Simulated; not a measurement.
`CO[Si](O)(O)O` + CH₄ → `C[Si](O)(O)O` + CH₃OH  (formal exchange of groups at the Si–O bond)

Calculated with an electronic-structure code (gas phase, PBE0-D4/def2-TZVP geometries, no zero-point term in ΔE). CBS: MP2 limit from def2 TZ/QZ plus the TZ coupled-cluster correction, frozen cores. This one scheme is used for every species. Functionals use def2-TZVPP. B3LYP here is the variant with VWN-RPA as its local correlation; programs differ in this. One conformer a species, not always the lowest.

`CO[Si](O)(O)O`:

Z-matrix (Å, degrees):
```
C
O 1 1.410
H 1 1.095 2 111.5
H 1 1.095 2 111.5 3 -121.2
H 1 1.091 2 108.1 3 119.4
Si 2 1.626 1 123.6 3 60.3
O 6 1.632 2 113.0 1 -57.9
O 6 1.632 2 102.4 1 179.8
O 6 1.632 2 113.1 1 57.5
H 7 0.958 6 116.3 2 -59.2
H 8 0.958 6 116.2 2 179.7
H 9 0.958 6 116.3 2 60.0
```

CH₄:

Cartesian coordinates in Å:
```
C 0.000 0.000 0.000
H -0.489 0.348 0.910
H 0.809 -0.682 0.260
H 0.405 0.853 -0.544
H -0.725 -0.519 -0.626
```

`C[Si](O)(O)O`:

```xyz
11

C     0.601   -0.026    1.354
Si   -0.107    0.090   -0.348
O    -0.980    1.456   -0.588
O    -1.175   -1.122   -0.669
O     1.179    0.086   -1.362
H    -0.192   -0.066    2.103
H     1.222   -0.918    1.464
H     1.228    0.843    1.564
H    -1.931    1.343   -0.634
H    -0.858   -2.024   -0.612
H     1.013    0.338   -2.272
```

CH₃OH:

Z-matrix (Å, degrees):
```
C
O 1 1.409
H 1 1.097 2 112.4
H 1 1.090 2 107.0 3 -118.5
H 1 1.097 2 112.4 3 123.0
H 2 0.959 1 108.5 3 -61.6
```

```csv
species,B3LYP energy (Eh)
`CO[Si](O)(O)O`,-632.50042
CH₄,-40.53912
`C[Si](O)(O)O`,-557.21904
CH₃OH,-115.77851
```

Problem. Work out ΔE.

Solution. ΔE = (-557.21904) + (-115.77851) − (-632.50042) − (-40.53912) = 0.04199 Eh = +110.2 kJ/mol. CCSD(T)/CBS gives +110.7 kJ/mol.

Largest T1 diagnostic among the species: 0.011.

From PBE to PBE0 (25 % exact exchange), in def2-TZVPP and without D4, ΔE moves by +4.1 kJ/mol. Leaving LDA and LC-ωPBE aside and taking each functional with its dispersion term where it has one, the values, not all of them listed here, spread over 19.0 kJ/mol, from PBE-D4 to BHLYP-D4. LDA lies +4.2 kJ/mol from PBE without D4. In def2-TZVPP, CCSD(T) changes the Hartree–Fock value by −11.7 kJ/mol (the triples alone add −1.0 kJ/mol) and MP2 changes it by −10.6 kJ/mol.

Wall times of runs on species here (5 to 12 atoms): PBE-D4/def2-TZVPP single point (4 runs), 0.3 to 2.7 s each; PBE0-D4/def2-TZVPP single point (4 runs), 0.25 to 3.4 s each; BHLYP-D4/def2-TZVPP single point (4 runs), 0.25 to 3.6 s each; PBE0-D4/def2-TZVP relaxation (4 runs), 0.85 to 28 s each; CCSD(T)/def2-TZVPP single point (4 runs), 0.55 s to 6 min each; PBE0-D4/def2-TZVP vibrational analysis (4 runs), 1.7 s to 3.2 min each. They ran on 2 to 4 threads of Arm Neoverse V2 (where recorded). Some hosts were shared with other jobs. The program was a development build.
